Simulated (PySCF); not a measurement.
**Unknown compound**

The spectra below were simulated for a compound CH10OSi3.

1H NMR (600 MHz, computed): δ 5.25 (t, 2H), 3.74 (s, 3H), 3.52 (m, 2H), 3.32 (t, 3H).

13C{1H} NMR (computed): δ 56.4.

Theoretical values (PySCF 2.14.0 with density-fitted response routines): GFN2-xTB structure, GIAO PBE0/pcSseg-1 shieldings. Non-relativistic, in vacuum, one computed conformer, averaged over atoms made equivalent by symmetry, fast rotation or ring inversion.

Scale: 1H (σref 31.72) and 13C (σref 186.93) vs TMS (reference shieldings calculated alike).

Choose the structure that fits.
A. C[SiH2]O[SiH2][SiH3]
B. O[SiH2]C([SiH3])[SiH3]
C. CO[SiH2][SiH2][SiH3]
D. C[Si@@H]([SiH3])O[SiH3]

Answers

C. 

- Rings plus π bonds: 0.
- Carbon types of the structure: 1 × CH3, leaving 7 H on heteroatoms.
- δC 56.4: methyl carbon bonded to O; the inductive effect lowers its shielding.
- δH 5.25: hydrogen on a silicon bonded to O, Si.
- δH 3.74: hydrogen on a methyl carbon bonded to O; its carbon carries O, which withdraws density.
- δH 3.52: hydrogen on a silicon bonded to 2 Si.
- δH 3.32: hydrogen on a silicon bonded to Si.

The others: C[Si@@H]([SiH3])O[SiH3] has carbons computed at 3.4; C[SiH2]O[SiH2][SiH3] has carbons computed at -0.6; O[SiH2]C([SiH3])[SiH3] would give 3 signals for carbon-bound and other non-exchanging H, not 4.

Shifts are as computed. Against solution values, carbons near 30 ppm lie about +3 ppm off and those near 130 ppm about +5 ppm. Of 1211 compounds with measured shifts, 218 miss one by over three times the rms of a fit or turn the order of signals round; such compounds aren't used in these exercises. No couplings were computed; multiplicities are counted from neighbouring protons, with m where these are inequivalent, close in shift, in a saturated or five-membered ring or joined by F or P, and br s for small geminal =CH2 splittings.

Cost: 4 timed runs behind this (PBE0/pcSseg-1 NMR shielding; inputs of 15 atoms) needed 14 to 40 s of wall time each, on one thread of various AMD EPYC and Arm Neoverse processors. The hosts were shared with other jobs, which can slow a run.
